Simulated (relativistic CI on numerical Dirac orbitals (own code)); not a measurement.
# Electric-dipole transitions in Rn13+

Calculated at this level of theory: Dirac-Coulomb-Breit CI, KLI orbitals optimised for each configuration, a model potential for QED, unscaled Slater integrals (own radial code, finite nucleus).

Configurations in the expansion (outside the closed core [Kr] 4d10 4f14): 5s2 5p6 5d5, 5s2 5p6 5d4 5f, 5s2 5p5 5d6, 5s2 5p6 5d4 6s, 5s2 5p6 5d4 6p, 5s2 5p6 5d4 5g, 5s 5p6 5d6, 5s2 5p6 5d3 6s 6p, 5s2 5p5 5d5 5f, 5s2 5p6 5d3 5f 6s, 5s2 5p6 5d4 6d, 5s2 5p6 5d4 7s, 5s2 5p5 5d5 5g, 5s2 5p5 5d5 6s, 5s2 5p6 5d4 7p, 5s2 5p6 5d4 8p, 5s2 5p6 5d3 6s2, 5s2 5p6 5d2 5f 6s2, 5s2 5p6 5d2 6s2 6p, 5s2 5p6 5d2 5g 6s2, 5s2 5p6 5d3 6p2, 5s2 5p6 5d2 5f 6p2, 5s2 5p6 5d2 6s 6p2, 5s2 5p6 5d2 6p3, 5s2 5p6 5d2 5g 6p2, 5p6 5d7, 5p5 5d8. Double excitations out of closed p, d and f shells are left out; levels of such configurations are missing from the list, as are those of other unlisted configurations, and high levels can miss mixing partners. These lack a partner that the ground configuration has and come out too high: 5s2 5p5 5d5 5f, 5s2 5p5 5d5 5g, 5s2 5p5 5d5 6s.

| λ vac (Å) | Lower | Upper | A (s⁻¹) | log gf | S velocity/length |
| --- | --- | --- | --- | --- | --- |
| 125.10 | 5s2 5p6 5d5 6S_5/2 [2] | 5s2 5p6 5d4 5f 2G°_7/2 [398] | 1.98e+10 | -0.43 | 0.72 |
| 125.60 | 5s2 5p6 5d5 6S_5/2 [2] | 5s2 5p6 5d4 6p 2G°_7/2 [387] | 2.63e+10 | -0.30 | 0.75 |
| 126.30 | 5s2 5p6 5d5 6S_5/2 [2] | 5s2 5p6 5d4 5f 4D°_7/2 [375] | 1.94e+10 | -0.43 | 0.73 |
| 128.53 | 5s2 5p6 5d5 4G_7/2 [3] | 5s2 5p6 5d4 6p 2G°_7/2 [387] | 2.29e+10 | -0.34 | 0.73 |
| 134.34 | 5s2 5p6 5d5 4G_11/2 [5] | 5s2 5p5 5d6 2G°_9/2 [295] | 2.02e+10 | -0.26 | 0.63 |
| 135.09 | 5s2 5p6 5d5 2I_11/2 [12] | 5s2 5p6 5d4 6p 4H°_11/2 [386] | 2.57e+10 | -0.07 | 0.86 |
| 135.25 | 5s2 5p6 5d5 4G_11/2 [5] | 5s2 5p6 5d4 6p 4F°_9/2 [279] | 4.31e+10 | 0.07 | 0.85 |
| 135.47 | 5s2 5p6 5d5 4G_11/2 [5] | 5s2 5p6 5d4 6p 6F°_9/2 [274] | 3.76e+10 | 0.01 | 0.85 |
| 135.50 | 5s2 5p6 5d5 6S_5/2 [1] | 5s2 5p6 5d4 6p 2D°_3/2 [156] | 3.85e+10 | -0.37 | 0.70 |
| 135.56 | 5s2 5p6 5d5 4G_9/2 [6] | 5s2 5p6 5d4 6p 4F°_7/2 [291] | 3.83e+10 | -0.07 | 0.81 |
| 135.81 | 5s2 5p6 5d5 6S_5/2 [2] | 5s2 5p6 5d4 6p 6P°_3/2 [211] | 6.06e+10 | -0.17 | 0.87 |
| 135.94 | 5s2 5p6 5d5 2D_5/2 [10] | 5s2 5p6 5d4 6p 2F°_5/2 [344] | 4.79e+10 | -0.10 | 0.84 |
| 136.07 | 5s2 5p6 5d5 6S_5/2 [1] | 5s2 5p6 5d4 6p 4D°_3/2 [151] | 3.93e+10 | -0.36 | 0.95 |
| 136.15 | 5s2 5p6 5d5 4G_7/2 [3] | 5s2 5p5 5d6 2F°_5/2 [252] | 2.47e+10 | -0.39 | 0.81 |
| 136.24 | 5s2 5p6 5d5 4G_11/2 [5] | 5s2 5p6 5d4 6p 4G°_11/2 [262] | 2.20e+10 | -0.13 | 0.83 |
| 136.68 | 5s2 5p6 5d5 4G_9/2 [6] | 5s2 5p6 5d4 6p 2F°_7/2 [269] | 2.48e+10 | -0.26 | 1.02 |
| 141.92 | 5s2 5p6 5d5 6S_5/2 [2] | 5s2 5p6 5d4 6p 2F°_5/2 [148] | 3.73e+10 | -0.17 | 0.76 |
| 142.01 | 5s2 5p6 5d5 4G_7/2 [3] | 5s2 5p6 5d4 6p 2F°_7/2 [182] | 2.10e+10 | -0.29 | 0.77 |
| 142.67 | 5s2 5p6 5d5 6S_5/2 [2] | 5s2 5p6 5d4 6p 4H°_7/2 [143] | 1.52e+10 | -0.43 | 0.77 |
| 142.69 | 5s2 5p6 5d5 6S_5/2 [1] | 5s2 5p6 5d4 5f 6H°_5/2 [116] | 2.38e+10 | -0.36 | 0.79 |
| 143.05 | 5s2 5p6 5d5 6S_5/2 [1] | 5s2 5p6 5d4 6p 4D°_7/2 [114] | 3.86e+10 | -0.02 | 0.76 |
| 143.08 | 5s2 5p6 5d5 2I_13/2 [16] | 5s2 5p6 5d4 6p 2H°_11/2 [289] | 2.62e+10 | -0.02 | 0.79 |
| 143.12 | 5s2 5p6 5d5 6S_5/2 [1] | 5s2 5p6 5d4 6p 4P°_5/2 [113] | 2.16e+10 | -0.40 | 0.77 |
| 143.63 | 5s2 5p6 5d5 4G_11/2 [5] | 5s2 5p6 5d4 6p 2H°_11/2 [172] | 4.12e+10 | 0.18 | 0.77 |
| 144.66 | 5s2 5p6 5d5 4G_7/2 [3] | 5s2 5p6 5d4 6p 4G°_9/2 [157] | 2.12e+10 | -0.18 | 0.78 |
| 144.75 | 5s2 5p6 5d5 4G_11/2 [5] | 5s2 5p6 5d4 6p 2I°_13/2 [163] | 1.20e+10 | -0.28 | 0.81 |
| 145.09 | 5s2 5p6 5d5 6S_5/2 [1] | 5s2 5p6 5d4 6p 4P°_3/2 [106] | 2.61e+10 | -0.48 | 0.78 |
| 145.26 | 5s2 5p6 5d5 4G_11/2 [5] | 5s2 5p6 5d4 6p 4G°_9/2 [157] | 1.75e+10 | -0.26 | 0.81 |
| 408.95 | 5s2 5p6 5d4 6s 6D_9/2 [48] | 5s2 5p6 5d4 6p 6F°_11/2 [349] | 9.13e+09 | 0.44 | 0.60 |
| 411.15 | 5s2 5p6 5d4 6s 4F_9/2 [43] | 5s2 5p6 5d4 6p 4G°_11/2 [262] | 1.27e+10 | 0.59 | 0.60 |

Terms are leading LS components. Brackets give the number of a level in order of energy, since labels repeat. The list gives strong lines, with weight on those to low levels, among the lowest 400 of 11401 levels, so that lines to higher ones, which can be the strongest, are missing. Levels whose partners in the same complex of configurations lie outside the list can be far off, and so can their lines. Rates are taken at the computed energies, electric ones in the length gauge. A velocity-to-length ratio far from 1 marks an uncertain rate.

At this charge energies of transitions that change n are usually good to better than 1 %, and those within a shell (Δn = 0) to a few per cent. Terms inside the open d or f shell come out 10 to 20 % too wide with unscaled integrals. Levels and lines within the n = 5 or 6 shells can be off by up to 10 % or somewhat more, and those that change n by about 2 %, since core polarisation is missing.

LS names give the leading component of a level, which can be under half, so a name can repeat, a term be missing and a line seem to break the LS rules.

The run behind this took 19 s of wall time on one thread of AMD EPYC 7R43 (Zen 3). The host was shared with other jobs.
